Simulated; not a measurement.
`CB(C)C=S` + H₂Se → `CB(C)[SeH]` + `C=S`  (ligand exchange at a B–C bond)

Program: an electronic-structure code. Geometries: PBE0-D4/def2-TZVP. ΔE: electronic, gas phase. CCSD(T)/CBS is the MP2 limit (def2-TZVPP, def2-QZVPP) plus CCSD(T) − MP2 in def2-TZVPP, frozen cores. This one scheme is used for every species. Functionals use def2-TZVPP. For Se outer-core shells are correlated without core-valence functions, which leaves a few kJ/mol of doubt a bond. Scalar relativity is left out up to krypton. One conformer a species, not always the lowest.

```tsv
level	ΔE (kJ/mol)	difference from CCSD(T)/CBS
r2SCAN-D4	-56.7	8.9
ωB97X-V	-59.7	5.9
B2PLYP	-61.3	4.3
PBE	-58.0	7.6
HF/def2-TZVPP	-59.7	5.9
SCS-MP2/def2-TZVPP	-67.4	-1.8
CCSD(T)/def2-TZVPP	-65.9	-0.3
MP2/def2-QZVPP	-68.3	-2.7
HF/CBS(def2)	-58.7	6.9
CCSD/CBS(def2)	-65.3	0.3
CCSD(T)/CBS	-65.6	0
```

Largest T1 diagnostic among the species: 0.016.

In def2-TZVPP, CCSD(T) changes the Hartree–Fock value by −6.2 kJ/mol (the triples alone add −0.4 kJ/mol) and MP2 changes it by −9.0 kJ/mol.

CCSD(T)/CBS has its own doubt, a few kJ/mol and more with outer-core shells, so smaller differences from it don't rank the levels.

Wall times of runs on species here (3 to 12 atoms): PBE0-D4/def2-TZVPP single point (4 runs), 0.56 to 3.1 s each; CCSD(T)/def2-TZVPP single point (4 runs), 1.4 s to 2.8 min each. They ran on 2 to 4 threads of various AMD EPYC and Arm Neoverse processors. The hosts were shared with other jobs. The program was a development build.
